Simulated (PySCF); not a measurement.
Isomers of C8H12P2, one GFN2-xTB conformer each. Single-point energies are computed at PBE0/pcSseg-1 (PySCF, gas phase, no added dispersion term), electronic only.

Task: Rank them by PBE0/pcSseg-1 energy, lowest first (kcal/mol).
A. `[CH3:1][c:2]1[p:3][cH:4][cH:5][c:6]([CH:7]([CH3:8])[CH3:9])[p:10]1` with C5–C6–C7–C8 -61°
B. `CC(C)(C)C1=PC=PC=C1`
C. `[CH:1]#[C:2][P:3]1[CH2:4][CH2:5][P:6]([CH:7]=[CH2:8])[CH2:9][CH2:10]1` with C5–P6–C7–C8 32°, C2–P3–C4–C5 -161°, P3–C4–C5–P6 -9°, C4–C5–P6–C7 172°, C5–P6–C9–C10 -60°
D. `[CH3:1][c:2]1[cH:3][cH:4][p:5][c:6]([CH:7]([CH3:8])[CH3:9])[p:10]1` with P5–C6–C7–C8 -67°
E. `[CH3:1][c:2]1[p:3][cH:4][c:5]([CH:6]([CH3:7])[CH3:8])[cH:9][p:10]1` with C4–C5–C6–C7 66°
F. `[CH3:1][c:2]1[cH:3][cH:4][c:5]([PH:6][CH2:7][PH2:8])[cH:9][cH:10]1` with C4–C5–P6–C7 -82°, C5–P6–C7–P8 -170°, P6–C7–P8–H 48° and -44°
G. `[CH3:1][c:2]1[cH:3][cH:4][c:5]([P:6]([CH3:7])[PH2:8])[cH:9][cH:10]1` with C4–C5–P6–C7 117°, C5–P6–P8–H 76° and 168°

Result: G (0.0), F (9.6), E (13.1), A (13.4), D (13.4), B (15.6), C (75.2).

As drawn, the lowest has an aromatic ring, which the highest lacks; the highest has a C≡C bond and a C=C bond outside aromatic rings, which the lowest lacks. Neighbours under 2.5 kcal/mol apart (Cc1pcc(C(C)C)cp1 and Cc1pccc(C(C)C)p1; Cc1pccc(C(C)C)p1 and Cc1ccpc(C(C)C)p1; Cc1ccpc(C(C)C)p1 and CC(C)(C)c1ccpcp1) can change places with a better method, another conformer or zero-point energy. GFN2-xTB itself gives, in the same order: 0.0, 16.3, 25.9, 26.9, 25.0, 26.5, 72.1. Both levels put the same isomer lowest; measured from each level's own lowest isomer, the values differ by up to 13.5 kcal/mol (Cc1pccc(C(C)C)p1: 26.9 against 13.4).

Task: Which frontier levels, dipoles and rotational constants go with these structures?

Result: 
| SMILES | HOMO (eV, PBE0/pcSseg-1) | LUMO (eV) | dipole (D) | A, B, C (MHz) |
| --- | --- | --- | --- | --- |
| Cc1ccc(P(C)P)cc1 | -6.33 | -0.64 | 1.39 | 2179, 521.4, 483.3 |
| Cc1ccc(PCP)cc1 | -6.61 | -0.58 | 2.15 | 3059, 380.9, 372.6 |
| Cc1pcc(C(C)C)cp1 | -7.15 | -1.91 | 1.51 | 1921, 613.7, 517.9 |
| Cc1pccc(C(C)C)p1 | -6.97 | -1.86 | 1.43 | 1822, 652.4, 537.4 |
| Cc1ccpc(C(C)C)p1 | -6.94 | -1.84 | 1.19 | 1713, 722.8, 571.3 |
| CC(C)(C)c1ccpcp1 | -7.06 | -1.88 | 2.14 | 1937, 675.7, 562.8 |
| C#CP1CCP(C=C)CC1 | -5.89 | -0.47 | 2.30 | 2836, 559.2, 508.7 |

Run times: 7 timed runs behind this (PBE0/pcSseg-1 NMR shielding; inputs of 22 atoms) took 44 s to 4.5 min of wall time each (median 1.8 min), on one thread of various Arm Neoverse and Intel Xeon processors (where recorded). Some hosts were shared with other jobs, which can slow a run.
